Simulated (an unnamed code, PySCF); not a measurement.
Stretching the C2–H6 bond in CH6Sn (SMILES [CH3][SnH3]) (multiplicity 1 held, fragments rigid). Energies count from the point at 1.089 Å.
Geometry at that point (charge 0, multiplicity 1):
```tsv
atom	x (Å)	y (Å)	z (Å)
Sn	-0.3009	0.0325	-0.0063
C	1.8445	-0.1990	0.0387
H	-0.9763	-0.9758	-1.2170
H	-0.7100	1.6612	-0.3500
H	-0.9713	-0.3988	1.5112
H	2.0994	-1.2346	0.2573
H	2.2688	0.4430	0.8088
H	2.2656	0.0760	-0.9269
```

Restricted levels (R-, RO-) in cc, def2 and unpolarised 6-31G sets keep to the state of the molecule at rest. Unrestricted levels (U-) break spin symmetry where that is lower. Active spaces are followed from a long bond inwards. Of the coupled-cluster curves, these end over 12 kcal/mol above U-CCSD(T), on another limit or by the restricted method's failure: R-CCSD/def2-TZVPP. Levels need not reach the same state.

Frozen-core correlation. Filled d and f shells under p-block atoms count as core. Rows in LANL2DZ carry no dispersion term and start afresh at each structure. LANL2DZ brings its own core potentials from Na on.

Run with the unnamed code (Gaussian orbitals); PySCF for LANL2DZ rows. Each number belongs to the level named beside it. In def2 rows elements past Kr take small-core potentials, without spin–orbit coupling.

Energies in kJ/mol.

```json
[
 {"R (Å)": "0.871", "R-HF/def2-TZVPP": "118", "U-B3LYP/LANL2DZ": "131", "R-CCSD/def2-TZVPP": "121", "U-CCSD/def2-TZVPP": "121", "CASSCF(2,2)/def2-TZVPP": "130", "FIC-MRCISD+Q on CASSCF(2,2)/def2-TZVPP": "122"},
 {"R (Å)": "0.980", "R-HF/def2-TZVPP": "22", "U-B3LYP/LANL2DZ": "27", "R-CCSD/def2-TZVPP": "24", "U-CCSD/def2-TZVPP": "24", "CASSCF(2,2)/def2-TZVPP": "28", "FIC-MRCISD+Q on CASSCF(2,2)/def2-TZVPP": "24"},
 {"R (Å)": "1.089", "R-HF/def2-TZVPP": "0", "U-B3LYP/LANL2DZ": "0", "R-CCSD/def2-TZVPP": "0", "U-CCSD/def2-TZVPP": "0", "CASSCF(2,2)/def2-TZVPP": "0", "FIC-MRCISD+Q on CASSCF(2,2)/def2-TZVPP": "0"},
 {"R (Å)": "1.198", "R-HF/def2-TZVPP": "19", "U-B3LYP/LANL2DZ": "14", "R-CCSD/def2-TZVPP": "16", "U-CCSD/def2-TZVPP": "16", "CASSCF(2,2)/def2-TZVPP": "12", "FIC-MRCISD+Q on CASSCF(2,2)/def2-TZVPP": "15"},
 {"R (Å)": "1.306", "R-HF/def2-TZVPP": "59", "U-B3LYP/LANL2DZ": "49", "R-CCSD/def2-TZVPP": "52", "U-CCSD/def2-TZVPP": "52", "CASSCF(2,2)/def2-TZVPP": "43", "FIC-MRCISD+Q on CASSCF(2,2)/def2-TZVPP": "51"},
 {"R (Å)": "1.470", "R-HF/def2-TZVPP": "137", "U-B3LYP/LANL2DZ": "120", "R-CCSD/def2-TZVPP": "123", "U-CCSD/def2-TZVPP": "123", "CASSCF(2,2)/def2-TZVPP": "107", "FIC-MRCISD+Q on CASSCF(2,2)/def2-TZVPP": "121"},
 {"R (Å)": "1.633", "R-HF/def2-TZVPP": "220", "U-B3LYP/LANL2DZ": "195", "R-CCSD/def2-TZVPP": "197", "U-CCSD/def2-TZVPP": "197", "CASSCF(2,2)/def2-TZVPP": "173", "FIC-MRCISD+Q on CASSCF(2,2)/def2-TZVPP": "193"},
 {"R (Å)": "1.905", "R-HF/def2-TZVPP": "350", "U-B3LYP/LANL2DZ": "311", "R-CCSD/def2-TZVPP": "308", "U-CCSD/def2-TZVPP": "312", "CASSCF(2,2)/def2-TZVPP": "268", "FIC-MRCISD+Q on CASSCF(2,2)/def2-TZVPP": "298"},
 {"R (Å)": "2.177", "R-HF/def2-TZVPP": "460", "U-B3LYP/LANL2DZ": "401", "R-CCSD/def2-TZVPP": "393", "U-CCSD/def2-TZVPP": "397", "CASSCF(2,2)/def2-TZVPP": "337", "FIC-MRCISD+Q on CASSCF(2,2)/def2-TZVPP": "375"},
 {"R (Å)": "2.504", "R-HF/def2-TZVPP": "566", "U-B3LYP/LANL2DZ": "452", "R-CCSD/def2-TZVPP": "462", "U-CCSD/def2-TZVPP": "452", "CASSCF(2,2)/def2-TZVPP": "386", "FIC-MRCISD+Q on CASSCF(2,2)/def2-TZVPP": "431"},
 {"R (Å)": "2.940", "R-HF/def2-TZVPP": "673", "U-B3LYP/LANL2DZ": "477", "R-CCSD/def2-TZVPP": "511", "U-CCSD/def2-TZVPP": "473", "CASSCF(2,2)/def2-TZVPP": "414", "FIC-MRCISD+Q on CASSCF(2,2)/def2-TZVPP": "465"},
 {"R (Å)": "3.484", "R-HF/def2-TZVPP": "766", "U-B3LYP/LANL2DZ": "486", "R-CCSD/def2-TZVPP": "536", "U-CCSD/def2-TZVPP": "478", "CASSCF(2,2)/def2-TZVPP": "424", "FIC-MRCISD+Q on CASSCF(2,2)/def2-TZVPP": "477"}
]
```

Doubts at one or more of the structures used: a restricted determinant that unrestricted orbitals would lower (R-HF/def2-TZVPP, R-CCSD/def2-TZVPP); a spin-contaminated determinant (U-B3LYP/LANL2DZ, U-CCSD/def2-TZVPP); other coupled-cluster roots lie near (R-CCSD/def2-TZVPP); T1 above 0.05 (R-CCSD/def2-TZVPP, U-CCSD/def2-TZVPP).

The unnamed code is a program for electronic structure.
